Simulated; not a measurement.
Consider the ligand exchange at the Si–S bond: `[SiH3]S` + `COB(O)S` → `COB(S)O[SiH3]` + H₂S.

Gas-phase electronic energies from the program, PBE0-D4/def2-TZVP geometries. CCSD(T)/CBS is the MP2 limit (def2-TZVPP, def2-QZVPP) plus CCSD(T) − MP2 in def2-TZVPP, frozen cores. This one scheme is used for every species. Functionals use def2-TZVPP. B3LYP here is the variant with VWN-RPA as its local correlation; programs differ in this. One conformer a species, not always the lowest.

```json
{"level": "PBE-D4", "ΔE (kJ/mol)": "-17.9", "difference from CCSD(T)/CBS": "14.3"}
{"level": "r2SCAN-D4", "ΔE (kJ/mol)": "-26.7", "difference from CCSD(T)/CBS": "5.5"}
{"level": "PBE0-D4", "ΔE (kJ/mol)": "-21.5", "difference from CCSD(T)/CBS": "10.7"}
{"level": "B3LYP-D4", "ΔE (kJ/mol)": "-36.1", "difference from CCSD(T)/CBS": "-3.9"}
{"level": "ωB97X-V", "ΔE (kJ/mol)": "-30.6", "difference from CCSD(T)/CBS": "1.6"}
{"level": "ωB97M-V", "ΔE (kJ/mol)": "-30.5", "difference from CCSD(T)/CBS": "1.7"}
{"level": "B2PLYP", "ΔE (kJ/mol)": "-33.6", "difference from CCSD(T)/CBS": "-1.4"}
{"level": "PBE", "ΔE (kJ/mol)": "-15.2", "difference from CCSD(T)/CBS": "17.0"}
{"level": "r2SCAN", "ΔE (kJ/mol)": "-25.4", "difference from CCSD(T)/CBS": "6.8"}
{"level": "PBE0", "ΔE (kJ/mol)": "-18.8", "difference from CCSD(T)/CBS": "13.4"}
{"level": "B3LYP", "ΔE (kJ/mol)": "-32.1", "difference from CCSD(T)/CBS": "0.1"}
{"level": "HF/def2-TZVPP", "ΔE (kJ/mol)": "-44.7", "difference from CCSD(T)/CBS": "-12.5"}
{"level": "MP2/def2-TZVPP", "ΔE (kJ/mol)": "-32.0", "difference from CCSD(T)/CBS": "0.2"}
{"level": "SCS-MP2/def2-TZVPP", "ΔE (kJ/mol)": "-36.6", "difference from CCSD(T)/CBS": "-4.4"}
{"level": "CCSD/def2-TZVPP", "ΔE (kJ/mol)": "-35.9", "difference from CCSD(T)/CBS": "-3.7"}
{"level": "CCSD(T)/def2-TZVPP", "ΔE (kJ/mol)": "-34.0", "difference from CCSD(T)/CBS": "-1.8"}
{"level": "HF/def2-QZVPP", "ΔE (kJ/mol)": "-46.7", "difference from CCSD(T)/CBS": "-14.5"}
{"level": "MP2/def2-QZVPP", "ΔE (kJ/mol)": "-31.7", "difference from CCSD(T)/CBS": "0.5"}
{"level": "SCS-MP2/def2-QZVPP", "ΔE (kJ/mol)": "-36.0", "difference from CCSD(T)/CBS": "-3.8"}
{"level": "HF/CBS(def2)", "ΔE (kJ/mol)": "-47.0", "difference from CCSD(T)/CBS": "-14.8"}
{"level": "MP2/CBS(def2)", "ΔE (kJ/mol)": "-30.2", "difference from CCSD(T)/CBS": "2.0"}
{"level": "CCSD/CBS(def2)", "ΔE (kJ/mol)": "-34.1", "difference from CCSD(T)/CBS": "-1.9"}
{"level": "CCSD(T)/CBS", "ΔE (kJ/mol)": "-32.2", "difference from CCSD(T)/CBS": "0"}
```

Largest T1 diagnostic among the species: 0.012.

The D4 term adds −4.0 kJ/mol with B3LYP and −2.8 kJ/mol with PBE0; it sums over pairs of atoms, weighted by their polarisabilities, and B3LYP, whose exchange is more repulsive, gets the larger term. In def2-TZVPP, CCSD(T) changes the Hartree–Fock value by +10.7 kJ/mol (the triples alone add +1.9 kJ/mol) and MP2 changes it by +12.7 kJ/mol.

CCSD(T)/CBS has its own doubt, a few kJ/mol and more with outer-core shells, so smaller differences from it don't rank the levels.

Wall times of runs on species here (3 to 13 atoms): PBE-D4/def2-TZVPP single point (4 runs), 0.2 to 3.7 s each on 2 threads, plus one NVIDIA H100 GPU for one of the runs; PBE0-D4/def2-TZVPP single point (4 runs), 0.25 to 4.3 s each on 2 threads, plus one NVIDIA H100 GPU for one of the runs; B3LYP-D4/def2-TZVPP single point (4 runs), 0.25 to 9.6 s each on 2 threads, plus one NVIDIA H100 GPU for one of the runs; wB97M-V/def2-TZVPP single point (4 runs), 0.7 to 18 s each on 2 threads, plus one NVIDIA H100 GPU for one of the runs; PBE0-D4/def2-TZVP vibrational analysis (2 runs), 2.9 to 28 s each on 2 threads; PBE0-D4/def2-TZVP relaxation (4 runs), 0.6 to 85 s each on 2 threads, plus one NVIDIA H100 GPU for 2 of the runs. The processor was AMD EPYC 7R13 (where recorded). Some hosts and some GPUs were shared, so the times are rough. The program was a development build.
